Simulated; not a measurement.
Reactions of `[CH3][Ga]([OH])[GeH3]`.

Calculated with an electronic-structure code (gas phase, PBE0-D4/def2-TZVP geometries, no zero-point term in ΔE). CCSD(T)/CBS is the MP2 limit (def2-TZVPP, def2-QZVPP) plus CCSD(T) − MP2 in def2-TZVPP, frozen cores. This one scheme is used for every species, atoms too. For atomizations the MP2-based limit and the directly extrapolated one differ by several kJ/mol either way, and by 10 to 25 for some Ge, Se and Sn compounds, so smaller differences from it don't rank the levels. DFT in def2-TZVPP. B3LYP here is the variant with VWN-RPA as its local correlation; programs differ in this. No spin–orbit coupling; open shells (•) take unrestricted orbitals. Spin–orbit coupling would lower the free atoms: a little for C, O; clearly for Ga, Ge. For Ga, Ge outer-core shells are correlated without core-valence functions, so the limit isn't a true one: a few kJ/mol of doubt a bond, and 10 to 20 or more in all where bonds break to atoms. Scalar relativity is left out up to krypton. One conformer a species, not always the lowest.

```
                                                                            reaction  CCSD(T)/CBS(def2) (kJ/mol)
                                        `[CH3][Ga]([OH])[GeH3]` → `C[O][GeH2][GaH2]`                         158
                   `[CH3][Ga]([OH])[GeH3]` + `CCl` → `[CH3][Ga]([OH])[CH2]Cl` + GeH₄                           ?
`[CH3][Ga]([OH])[GeH3]` + `CO[SiH](O)F` → `[CH3][Ga]([OH])[OH]` + `CO[SiH](F)[GeH3]`                          87
                                `[CH3][Ga]([OH])[GeH3]` → C• + Ga• + Ge• + 7 H• + O•                           ?
            `[CH3][Ga]([OH])[GeH3]` + `CC(=S)CF` → `[OH][GaH][GeH3]` + `CC(=S)C(C)F`                          20
                        `[CH3][Ga]([OH])[GeH3]` + H₂O → `[CH3][Ga]([OH])[OH]` + GeH₄                         -26
```

Q: Fill in the missing values. (Estimate.)

A: the program gave: `[CH3][Ga]([OH])[GeH3]` + `CCl` → `[CH3][Ga]([OH])[CH2]Cl` + GeH₄: +50.5 kJ/mol; `[CH3][Ga]([OH])[GeH3]` → C• + Ga• + Ge• + 7 H• + O•: +3493.3 kJ/mol.

Largest T1 diagnostic: 0.015, for `CC(=S)CF`.

Wall-clock times of runs on species here (3 to 13 atoms): PBE0-D4/def2-TZVPP single point (12 runs), 0.2 to 4.7 s each on 2 to 4 threads, plus one NVIDIA H100 GPU for one of the runs; CCSD(T)/def2-QZVPP single point (3 runs), 1.4 to 33 s each on 2 threads; PBE0-D4/def2-TZVP relaxation (12 runs), 0.8 s to 3.9 min each on 2 to 4 threads, plus one NVIDIA H100 GPU for one of the runs; CCSD(T)/def2-TZVPP single point (12 runs), 0.3 s to 7.4 min each on 2 to 4 threads, plus one NVIDIA H100 GPU for one of the runs. They ran on various AMD EPYC, Arm Neoverse and Intel Xeon processors (where recorded). Some hosts and some GPUs were shared, so the times are rough. The program was a development build.
